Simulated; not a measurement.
trans-Cu(NH3)2(malonaldehydate)2 (C₆H₁₂CuN₂O₄), 25 atoms. Hardware: 2 threads of AMD EPYC 7R13 on a shared host and a share (18 GiB) of an NVIDIA H100 80GB HBM3.

Correlated methods freeze 21 core orbitals. Single mean-field runs in def2-TZVP are fitted with def2-universal-jkfit.

How many basis functions does each of these runs have, and roughly what does it cost? MP2/def2-TZVP, charge 0 doublet, energy, from earlier orbitals; PBE0-D4/def2-TZVP, charge -1 triplet at the geometry of the charge 0 doublet, energy; PBE0-D4/def2-TZVP, charge 1 triplet at the geometry of the charge 0 doublet, energy; PBE-D4/def2-SVP, charge 0 doublet, energy, from earlier orbitals; PBE-QIDH/def2-TZVP, charge 0 doublet, energy, from earlier orbitals; PBE-QIDH/def2-TZVP, charge -1 triplet at the geometry of the charge 0 doublet, energy, from earlier orbitals; PBE-D4/def2-TZVP, charge 1 singlet at the geometry of the charge 0 doublet, energy, from earlier orbitals; def2-SVP, charge 0 doublet, CASSCF(9,5) and NEVPT2 averaged over 5 doublets; PBE-QIDH/def2-TZVP, charge -1 singlet at the geometry of the charge 0 doublet, energy, from earlier orbitals; PBE0-D4/def2-TZVP, charge 1 singlet at the geometry of the charge 0 doublet, energy; PBE0-D4/def2-TZVP, charge 0 doublet, energy and forces, from earlier orbitals; PBE-D4/def2-SVP, charge 0 doublet, energy with a search over starts.

Other jobs shared the machine, so times can vary by a factor of up to 3.

```csv
run,functions,fitting or Cholesky vectors,wall time,peak host memory (GiB)
"PBE-D4/def2-TZVP, charge 1 singlet at the geometry of the charge 0 doublet, energy, from earlier orbitals",489,1392,2.4 s,0.99
"PBE-D4/def2-SVP, charge 0 doublet, energy, from earlier orbitals",259,2944,2.8 s,0.99
"PBE0-D4/def2-TZVP, charge 1 singlet at the geometry of the charge 0 doublet, energy",489,1392,3 s,1
"PBE0-D4/def2-TZVP, charge 1 triplet at the geometry of the charge 0 doublet, energy",489,1392,4 s,1.1
"PBE-QIDH/def2-TZVP, charge -1 singlet at the geometry of the charge 0 doublet, energy, from earlier orbitals",489,1392,5.5 s,2
"MP2/def2-TZVP, charge 0 doublet, energy, from earlier orbitals",489,3487,5.5 s,1.1
"PBE-QIDH/def2-TZVP, charge 0 doublet, energy, from earlier orbitals",489,1392,7.5 s,2.1
"PBE0-D4/def2-TZVP, charge 0 doublet, energy and forces, from earlier orbitals",489,1392,7.5 s,1.2
"PBE0-D4/def2-TZVP, charge -1 triplet at the geometry of the charge 0 doublet, energy",489,1392,9 s,1.2
"PBE-D4/def2-SVP, charge 0 doublet, energy with a search over starts",259,2944,10 s,0.99
"PBE-QIDH/def2-TZVP, charge -1 triplet at the geometry of the charge 0 doublet, energy, from earlier orbitals",489,1392,13 s,2.1
"def2-SVP, charge 0 doublet, CASSCF(9,5) and NEVPT2 averaged over 5 doublets",259,5214,50 s,2.1
```
